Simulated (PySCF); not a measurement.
## `InChI=1S/C4H3BrS/c5-4-1-2-6-3-4/h1-3H`

Geometry:
| atom | x (Å) | y (Å) | z (Å) |
| --- | --- | --- | --- |
| Br1 | 2.212 | -1.190 | 1.129 |
| C2 | 0.785 | -0.263 | 0.338 |
| C3 | -0.496 | -0.840 | 0.152 |
| C4 | -1.354 | 0.037 | -0.439 |
| S5 | -0.608 | 1.536 | -0.762 |
| C6 | 0.879 | 1.020 | -0.108 |
| H7 | -0.753 | -1.848 | 0.445 |
| H8 | -2.389 | -0.123 | -0.700 |
| H9 | 1.737 | 1.672 | -0.081 |

Method: quadratic response CAM-B3LYP/def2-TZVPD first hyperpolarisability, Taylor convention, gas phase in PySCF. Geometry: PBE0-D3(BJ)/def2-TZVP.

The calculation is non-relativistic, which matters for the atoms heavier than Zn.

Question: What is the first hyperpolarisability, and how does it disperse?

Answer: In 10⁻³⁰ esu, Taylor convention; the vector part is βᵢ = ⅓ Σⱼ (βᵢⱼⱼ + βⱼᵢⱼ + βⱼⱼᵢ); β∥ is 3/5 of the vector part along the dipole, the dipole points from − to +:
```
                   process  λ (nm)  β vector norm     β∥  β HRS  depolarisation ratio
           static β(0;0,0)       ∞           0.62  -0.14   0.30                  3.50
second harmonic β(−2ω;ω,ω)    1907           0.67  -0.16   0.32                  3.57
         Pockels β(−ω;ω,0)    1907           0.64  -0.14      –                     –
second harmonic β(−2ω;ω,ω)    1064           0.80  -0.21   0.38                  3.73
         Pockels β(−ω;ω,0)    1064           0.68  -0.16      –                     –
```

Question: Which lowest excitations, dipole and polarisabilities go with it?

Answer: S1 5.46 eV (f = 0.000); S2 5.52 eV (f = 0.085); S3 5.88 eV (f = 0.071); dipole 1.33 D; isotropic α 85.2 au static, 85.5 au at 1907 nm, 86.2 au at 1064 nm, 86.5 au at 953.5 nm, 89.5 au at 532 nm.

Timing: the PySCF run behind this (9 atoms in its input) took 55 s of wall time on one thread of Arm Neoverse V2, with a peak memory of 1.2 GiB. The host was shared with other jobs.
